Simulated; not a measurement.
Ba III, 54 electrons, occupied as [Xe]. Calculated with a radial shooting solver on a logarithmic mesh with Libxc functionals: scalar-relativistic Kohn-Sham, LDA (Slater exchange, Perdew-Wang correlation), spin-polarised, spherical densities, finite nucleus; Fermi nuclear charge, rms radius 4.8378 fm.

Unscreened Slater integrals over Kohn-Sham orbitals (cm^-1). They are taken over the spin-up orbitals. Empty in this configuration: 6s.

F0(5p,5p): 104390
F2(5p,5p): 56283
F0(5p,5s): 111660
G1(5p,5s): 74533
F0(5p,4d): 130460
F2(5p,4d): 37190
G1(5p,4d): 10886
G3(5p,4d): 10460
F0(5p,4p): 132160
F2(5p,4p): 33347
G0(5p,4p): 6539.1
G2(5p,4p): 8433.1
F0(5p,6s): 62243
G1(5p,6s): 5949.6
F0(5s,5s): 121200
F0(5s,4d): 148070
G2(5s,4d): 17045
F0(5s,4p): 150430
G1(5s,4p): 11200
F0(5s,6s): 63531
G0(5s,6s): 3388.1
F0(4d,4d): 247000
F2(4d,4d): 125470
F4(4d,4d): 83700
F0(4d,4p): 259950
F2(4d,4p): 132920
G1(4d,4p): 169230
G3(4d,4p): 105440
F0(4d,6s): 67596
G2(4d,6s): 2341.4
F0(4p,4p): 275350
F2(4p,4p): 144430
F0(4p,6s): 67998
G1(4p,6s): 1733.9
F0(6s,6s): 51074

The run behind this took 0.28 s (wall time) on one thread (processor not recorded).
